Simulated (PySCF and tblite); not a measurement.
The numbers below are computed, except where a source is named.
2 E/Z isomers of C₄H₆Br₂, numbered alike:

| isomer | SMILES | descriptors |
| --- | --- | --- |
| A | [CH3:1]/[C:2]([Br:3])=[C:4](/[CH3:5])[Br:6] | 2=4 E |
| B | [CH3:1]/[C:2]([Br:3])=[C:4](\[CH3:5])[Br:6] | 2=4 Z |

Protocol: conformer search, at most 6 conformers an isomer, GFN2-xTB geometries, energies PBE0/pcSseg-1 (D3(BJ) added where defined), GIAO shieldings PBE0/pcSseg-1, weights at 298.15 K with GFN2-xTB thermal terms. Programs: PySCF with density fitting and tblite.

Task: What shifts does each isomer give (ppm)?

Result: 
A: ¹H (against TMS): 2.55 (H1/H5, 6H). ¹³C (against TMS): 139.8 (C2/C4), 29.9 (C1/C5).

B: ¹H (against TMS): 2.38 (H1/H5, 6H). ¹³C (against TMS): 144.8 (C2/C4), 26.7 (C1/C5).

Task: Which carbons tell the isomers apart best?

Result: C2: 139.8 in A, 144.8 in B; C1: 29.9 in A, 26.7 in B ppm.

Spin–orbit effects of the heavy atoms on shieldings are missing. At a carbon that bears Br the missing effect is some 10 ppm, beside I tens of ppm. Shifts are unscaled: against experiment ¹³C can be off by 15 ppm or more and ¹H by 0.8 ppm.

The calculation behind this (12 atoms in its input) needed 95 s of wall time on one thread of Intel Xeon 6975P-C, with a peak memory of 1 GiB. The host was shared, so the time is rough.
